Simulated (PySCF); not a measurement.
Al2(mu-H)2(H)4 (Al₂H₆), SMILES [AlH3].[AlH3] (of the two monomers; the molecule is their bridged dimer), neutral, multiplicity 1.

Geometry: PBE-D3(BJ)/def2-TZVP. The isomer is the one that the SMILES or the coordinates give; other isomers of the formula were not compared.

Method: PBE-D3(BJ)/def2-TZVP run with PySCF 2.14.0.

Frequencies are harmonic and unscaled.

Task: Give all harmonic wavenumbers and intensities. (An estimate is asked for; the answer gives what the named calculation found.)

Result: 
```
mode  ν (cm⁻¹)  IR (km/mol)  moving atoms (share of kinetic energy)
----  --------  -----------  --------------------------------------
1          193         11.0                                 H 100 %
2          365          0.0                          Al 91 %, H 9 %
3          406          0.0                                 H 100 %
4          453          0.0                         H 85 %, Al 15 %
5          466          0.0                         H 84 %, Al 16 %
6          602        221.5                                  H 95 %
7          679        542.2                                  H 94 %
8          712          0.0                                 H 100 %
9          718          0.0                                  H 93 %
10         785        159.5                                  H 96 %
11        1271        258.0                                  H 95 %
12        1368          0.0                                  H 99 %
13        1426        911.3                                  H 97 %
14        1481          0.0                                  H 99 %
15        1896        125.2                                  H 99 %
16        1901          0.0                                  H 99 %
17        1914          0.0                                  H 95 %
18        1922        346.2                                  H 94 %
```
